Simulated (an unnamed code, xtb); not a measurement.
**A geometry optimisation of CH7ClGeSi with r2SCAN-D4/def2-SVP**

The starting geometry of this gas-phase singlet has its atoms placed at random.

```
atom    x (Å)    y (Å)    z (Å)
   C  -1.2252  -0.3192  -1.9944
  Cl   0.6104   0.5619  -1.5691
  Ge   1.0415  -0.5170   1.4332
  Si  -1.5816   0.0396   0.2757
   H  -0.0767  -1.3387   0.1197
   H   1.3923  -0.5607  -0.3995
   H  -0.7026   0.8518   0.7415
   H   0.6532   1.4600   1.2659
   H  -0.2811  -0.1884  -1.1392
   H  -0.4114  -1.5251   1.4520
   H   1.9447   0.0452  -1.1280
```

Task: Guess where an optimisation with r2SCAN-D4/def2-SVP ends from this start.

Result: It falls apart into CH6GeSi + ClH. Distances that change by over a tenth: C1–Cl2 (2.08 → 3.24 Å), C1–H9 (1.28 → 1.10 Å), Ge3–H5 (1.91 → 4.06 Å), Ge3–H6 (1.87 → 1.59 Å), Si4–H7 (1.28 → 1.48 Å). Contacts that open: Cl2–H9 (1.24 → 3.68 Å). Contacts that close: C1–Si4 (2.33 → 1.73 Å), C1–H5 (2.61 → 1.09 Å), Ge3–Si4 (2.92 → 2.60 Å), Ge3–H8 (2.02 → 1.73 Å), Si4–H8 (2.83 → 1.68 Å), Si4–H10 (2.28 → 1.69 Å).

The energy falls by 16.63 eV over 62 steps:

| step | E − E(last) (eV) |
| --- | --- |
| 1 | 16.633 |
| 8 | 6.515 |
| 15 | 4.336 |
| 21 | 3.960 |
| 28 | 1.583 |
| 35 | 0.671 |
| 42 | 0.237 |
| 48 | 0.117 |
| 55 | 0.006 |
| 62 | 0.000 |

Final geometry (Å):

```yaml
atoms:
  - { symbol: C, position_ang: [-0.6503, -0.7550, -1.1148] }
  - { symbol: Cl, position_ang: [1.4095, 1.4922, -2.2141] }
  - { symbol: Ge, position_ang: [1.3510, -0.2520, 2.1788] }
  - { symbol: Si, position_ang: [-0.5605, 0.0092, 0.4316] }
  - { symbol: H, position_ang: [0.0041, -1.5815, -1.4092] }
  - { symbol: H, position_ang: [1.7489, -1.3952, 1.1504] }
  - { symbol: H, position_ang: [-1.5033, 1.0829, 0.8338] }
  - { symbol: H, position_ang: [0.9176, 0.7049, 0.8091] }
  - { symbol: H, position_ang: [-1.5618, -0.6236, -1.7098] }
  - { symbol: H, position_ang: [-0.2870, -0.7491, 1.9176] }
  - { symbol: H, position_ang: [0.4953, 0.5766, -1.8155] }
```

From the same start GFN2-xTB ends elsewhere, in pieces: CH5ClGeSi + H2.

From so rough a start the end depends on the optimiser's path, so another program may land elsewhere. No frequencies were run, so the end isn't proven a minimum. Run with the unnamed code, 3.3 min on 2 threads of Intel(R) Xeon(R) Platinum 8259CL CPU @ 2.50GHz (Skylake/Cascade Lake), on a shared host.
